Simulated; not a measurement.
Molecular dynamics of CH5GeNSi

Input file:

```yaml
crystal:
  periodic: [false, false, false]
  atoms:
    - { symbol: Ge, position_ang: [0.241276, 1.268903, -1.15988] }
    - { symbol: C, position_ang: [-0.256994, -0.193893, 0.037148] }
    - { symbol: "N", position_ang: [-1.323879, -0.909807, 0.130067] }
    - { symbol: Si, position_ang: [-0.008522, -1.371129, 1.365632] }
    - { symbol: H, position_ang: [1.558261, 0.916959, -1.864962] }
    - { symbol: H, position_ang: [0.474244, 2.594958, -0.376788] }
    - { symbol: H, position_ang: [-0.850503, 1.481378, -2.234982] }
    - { symbol: H, position_ang: [-0.325688, -0.970666, 2.765796] }
    - { symbol: H, position_ang: [0.654016, -2.685516, 1.133866] }
magnetization:
  spin_polarized: true
basis:
  gaussian: { orbitals: def2-SVP }
hamiltonian:
  xc: pbe
md:
  timestep: 0.5
  n_steps: 150
  ensemble: nvt_langevin
  temperature: 1500.0
  initial_velocities: maxwell_boltzmann
  seed: 299032
  friction: 0.02
```

Launched with:

```bash
$ dft run input.yaml --threads 2 --pin off --max-ram 3072MiB --backend cpu --events-out ev --progress --plain --runs-dir out
```

It goes on from the last frame of an earlier run, with new velocities.

Output, in part (one step line in 6, the closing report, with atoms numbered from 0):

```
md step     0: t =     0.00 fs  T =  1333.3 K  F+E_penalty+E_count = -66974.75163604 eV  E_kin = 1.551120 eV  (30 SCF iters)
md step     6: t =     3.00 fs  T =   980.5 K  F+E_penalty+E_count = -66974.59175599 eV  E_kin = 1.140704 eV  (34 SCF iters)
md step    12: t =     6.00 fs  T =   836.5 K  F+E_penalty+E_count = -66974.37815360 eV  E_kin = 0.973087 eV  (34 SCF iters)
md step    18: t =     9.00 fs  T =   837.8 K  F+E_penalty+E_count = -66974.22584979 eV  E_kin = 0.974623 eV  (34 SCF iters)
md step    24: t =    12.00 fs  T =   655.7 K  F+E_penalty+E_count = -66974.13831000 eV  E_kin = 0.762840 eV  (34 SCF iters)
md step    30: t =    15.00 fs  T =   773.0 K  F+E_penalty+E_count = -66974.23821510 eV  E_kin = 0.899310 eV  (33 SCF iters)
md step    36: t =    18.00 fs  T =  1232.0 K  F+E_penalty+E_count = -66974.46683707 eV  E_kin = 1.433199 eV  (31 SCF iters)
md step    42: t =    21.00 fs  T =  1224.7 K  F+E_penalty+E_count = -66974.45127788 eV  E_kin = 1.424743 eV  (33 SCF iters)
md step    48: t =    24.00 fs  T =   874.1 K  F+E_penalty+E_count = -66974.35667977 eV  E_kin = 1.016836 eV  (34 SCF iters)
md step    54: t =    27.00 fs  T =   808.6 K  F+E_penalty+E_count = -66974.02997216 eV  E_kin = 0.940644 eV  (34 SCF iters)
md step    60: t =    30.00 fs  T =   618.9 K  F+E_penalty+E_count = -66973.77209148 eV  E_kin = 0.720014 eV  (35 SCF iters)
md step    66: t =    33.00 fs  T =   604.3 K  F+E_penalty+E_count = -66973.67841863 eV  E_kin = 0.702963 eV  (35 SCF iters)
md step    72: t =    36.00 fs  T =   904.7 K  F+E_penalty+E_count = -66973.81822373 eV  E_kin = 1.052518 eV  (35 SCF iters)
md step    78: t =    39.00 fs  T =  1324.8 K  F+E_penalty+E_count = -66973.95649371 eV  E_kin = 1.541178 eV  (34 SCF iters)
md step    84: t =    42.00 fs  T =  1234.9 K  F+E_penalty+E_count = -66973.77891014 eV  E_kin = 1.436625 eV  (35 SCF iters)
md step    90: t =    45.00 fs  T =  1422.0 K  F+E_penalty+E_count = -66973.84259505 eV  E_kin = 1.654318 eV  (35 SCF iters)
md step    96: t =    48.00 fs  T =  1665.2 K  F+E_penalty+E_count = -66973.69607615 eV  E_kin = 1.937158 eV  (34 SCF iters)
md step   102: t =    51.00 fs  T =  1671.2 K  F+E_penalty+E_count = -66973.55527062 eV  E_kin = 1.944186 eV  (35 SCF iters)
md step   108: t =    54.00 fs  T =  1871.1 K  F+E_penalty+E_count = -66973.73513485 eV  E_kin = 2.176757 eV  (35 SCF iters)
md step   114: t =    57.00 fs  T =  1521.5 K  F+E_penalty+E_count = -66973.46465534 eV  E_kin = 1.769980 eV  (40 SCF iters)
md step   120: t =    60.00 fs  T =  1286.9 K  F+E_penalty+E_count = -66973.43457795 eV  E_kin = 1.497130 eV  (35 SCF iters)
md step   126: t =    63.00 fs  T =  1796.0 K  F+E_penalty+E_count = -66973.86485322 eV  E_kin = 2.089331 eV  (35 SCF iters)
md step   132: t =    66.00 fs  T =  1131.7 K  F+E_penalty+E_count = -66973.16640663 eV  E_kin = 1.316590 eV  (35 SCF iters)
md step   138: t =    69.00 fs  T =   956.5 K  F+E_penalty+E_count = -66972.91493563 eV  E_kin = 1.112772 eV  (35 SCF iters)
md step   144: t =    72.00 fs  T =  1414.6 K  F+E_penalty+E_count = -66973.46819731 eV  E_kin = 1.645707 eV  (35 SCF iters)
md step   150: t =    75.00 fs  T =  1309.0 K  F+E_penalty+E_count = -66973.05330888 eV  E_kin = 1.522768 eV  (45 SCF iters)
Total energy: -66973.05334874 eV, -2461.2143146003 hartree
Atom 0 at     0.269609     1.179349    -1.231510 Å, force     2.069872    -2.796112    -2.814517 eV/Å
Atom 1 at     0.023182    -0.454767    -0.094519 Å, force    -2.118235    -2.965609     3.398510 eV/Å
Atom 2 at    -1.028120    -0.920398     0.539272 Å, force     2.871540     0.768113    -2.188499 eV/Å
Atom 3 at     0.476924    -1.984797     1.322836 Å, force    -1.162207     2.928434     0.960964 eV/Å
Atom 4 at     1.629643     1.383073    -2.120620 Å, force    -0.723907    -0.169888     1.222478 eV/Å
Atom 5 at    -0.181298     2.127531    -0.331733 Å, force    -0.878304     2.898206     2.319782 eV/Å
Atom 6 at    -0.701232     0.979842    -2.367016 Å, force    -0.736828    -0.126655    -0.436492 eV/Å
Atom 7 at    -0.057766    -1.717578     2.876707 Å, force     0.993698     0.003210    -1.672791 eV/Å
Atom 8 at     0.389825    -3.455468     1.256298 Å, force    -0.315629    -0.539700    -0.789435 eV/Å
Dipole moment:     0.244855     0.334104    -0.320874 e Å
```

The run went to its last step. A run of 0.075 ps of so small a system gives no equilibrium averages.

The same pairs are bonded in the first frame and the last. Pairs count as bonded within 1.25 times the sum of covalent radii (0.12 Å more for H–H).

Last frame:

```xyz
9
Properties=species:S:1:pos:R:3
Ge 0.270 1.179 -1.232
C 0.023 -0.455 -0.095
N -1.028 -0.920 0.539
Si 0.477 -1.985 1.323
H 1.630 1.383 -2.121
H -0.181 2.127 -0.332
H -0.701 0.980 -2.367
H -0.058 -1.718 2.877
H 0.390 -3.455 1.256
```

Time of the run: 12 min on 2 threads of Arm Neoverse N1, on a shared host, peak memory 0.19 GiB.
